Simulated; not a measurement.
# Four-centre ligand exchange

Start structure (Ge₄H₁₁ClO, closed shell), relaxed at PBE0-D4/def2-TZVP:

Ge1  (-0.215, -0.496, -0.497)
Ge2  (1.915, -1.094, 0.540)
Ge3  (-0.014, 1.430, -1.969)
Ge4  (-1.977, -0.351, 1.189)
O5  (-0.637, -1.833, -1.633)
H6  (1.307, 1.634, 1.783)
Cl7  (0.399, 2.527, 1.606)
H8  (3.052, -1.171, -0.492)
H9  (1.813, -2.443, 1.274)
H10  (2.331, -0.043, 1.599)
H11  (-0.088, 0.931, -3.420)
H12  (1.332, 2.137, -1.743)
H13  (-1.152, 2.428, -1.709)
H14  (-1.390, -0.260, 2.606)
H15  (-2.818, -1.641, 1.096)
H16  (-2.895, 0.855, 0.943)
H17  (-0.962, -2.610, -1.172)
(Å)

The step: Ge₄H₁₀O ([OH][Ge]([GeH3])([GeH3])[GeH3]) + HCl → Ge₃H₇ClO ([OH][Ge]([Cl])([GeH3])[GeH3]) + GeH₄; bonds formed: Ge1–Cl7, Ge2–H6; bonds broken: Ge1–Ge2, H6–Cl7. Basis: def2-TZVPP and def2-QZVPP; cores frozen in the correlated methods. Filled d shells of the heavier atoms are correlated. The def2 sets are not built for correlating such inner shells, so the correlated values are less sure here. Extrapolation: Hartree–Fock as exp(−7.88 √X), correlation as X^−2.97. Energies below are by CCSD(T) at an estimated basis limit (MP2 extrapolated from triple and quadruple zeta, plus CCSD(T) − MP2 in triple zeta).

Question: What are the electronic barrier and the energy of the step, from the start structure to the end structure? (To be estimated.)

Answer: By the calculation: Barrier 1.356 eV; step energy -0.538 eV (downhill); reverse barrier, their difference, 1.895 eV. Barrier and step energy count from the start structure, the reverse barrier from the end structure.

The saddle point: One imaginary mode of 480i cm⁻¹.
```tsv
pair	start (Å)	saddle (Å)	end (Å)
Ge1–Cl7	3.73	2.81	2.18
Ge2–H6	3.06	1.74	1.53
Ge1–Ge2	2.44	2.79	4.29
H6–Cl7	1.29	1.84	3.50
```

Zero-point energy (harmonic, PBE0-D4): ZPE is 2.506 eV at the start and 2.485 eV at the saddle, so the barrier goes from 1.356 to 1.336 eV.

T1 diagnostic: at most 0.013.

Labels in which every atom is bracketed show which atoms are joined, not bond orders.

For scale, one of the runs: CCSD(T)/def2-TZVPP, 419 basis functions, launched by `dft run in.yaml --threads 4 --pin off --events-out ev --progress --plain --max-ram 66560MiB --backend cuda --devices 0, --max-vram 37GiB`. Hardware: 4 CPU threads of an AMD EPYC 7R13 and a share of one NVIDIA H100, shared host. Wall time 110 s; peak host memory 0.96 GiB.
